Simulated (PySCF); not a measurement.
Isotope clusters of molecular radical cations, worked from isotope masses and abundances (centroid m/z, relative intensity):

1. 190.0005 (100.0), 191.0011 (13.5), 191.9978 (7.3), 192.9986 (0.6)
2. 153.0241 (100.0), 154.0257 (12.1), 155.0225 (4.3)
3. 231.9520 (100.0), 232.9554 (4.4), 233.9492 (32.2), 234.9525 (1.4)
4. 143.0377 (100.0), 144.0408 (7.0), 145.0426 (0.6)

Lines and terms under 0.3 % are left out. Candidates, as SMILES:
A. `CCC[Si@@H](P)[Si](F)(F)F`
B. `O=C(Cl)C(F)(F)C(F)(F)C(F)(F)F`
C. `O=CN[C@@H]1C=COC=C1F`
D. `C=C1O[Si@@H](C#N)C=C[C@@H]1O`

Question: Match clusters and compounds, and give each formula.

Answer: 
1 = A, C3H10F3PSi2, monoisotopic mass of the neutral 190.0011 u; relative to that species, one 29Si gives 10.2 % at +1, one 13C gives 3.2 % at +1 and one 30Si gives 6.7 % at +2.
2 = D, C6H7NO2Si, monoisotopic mass of the neutral 153.0246 u; relative to that species, one 13C gives 6.5 % at +1, one 29Si gives 5.1 % at +1, one 15N gives 0.4 % at +1, one 30Si gives 3.3 % at +2 and one 18O gives 0.4 % at +2.
3 = B, C4ClF7O, monoisotopic mass of the neutral 231.9526 u; relative to that species, one 13C gives 4.3 % at +1 and one 37Cl gives 32.0 % at +2.
4 = C, C6H6FNO2, monoisotopic mass of the neutral 143.0383 u; relative to that species, one 13C gives 6.5 % at +1, one 15N gives 0.4 % at +1 and one 18O gives 0.4 % at +2.

Question: Weight all lines of cluster 2 by their intensities. What mean results?

Answer: 153.210 u over all lines, faint ones too (the ion lacks one electron, 0.0005 u); standard atomic weights give 153.212 g/mol for C6H7NO2Si.

Question: Give the exact less the nominal mass of each, in mDa.

Answer: C3H10F3PSi2 +1.1, C4ClF7O -47.4, C6H6FNO2 +38.3, C6H7NO2Si +24.6 (neutral, monoisotopic).

Abundances used (%; other tables differ somewhat): 12C 98.93, 13C 1.07; 28Si 92.2297, 29Si 4.6832, 30Si 3.0872; 1H 99.9885, 2H 0.0115; 16O 99.757, 17O 0.038, 18O 0.205; 14N 99.632, 15N 0.368; 35Cl 75.78, 37Cl 24.22.

Isomers would give the same cluster, so the cluster fixes the formula at best.

Masses and patterns are calculated from tabulated isotope masses and abundances.

Run times: 4 timed runs behind this (inputs of 13 to 19 atoms) took 28 to 83 s of wall time each, on one thread of various Arm Neoverse and Intel Xeon processors. The hosts were shared, so the times are rough.
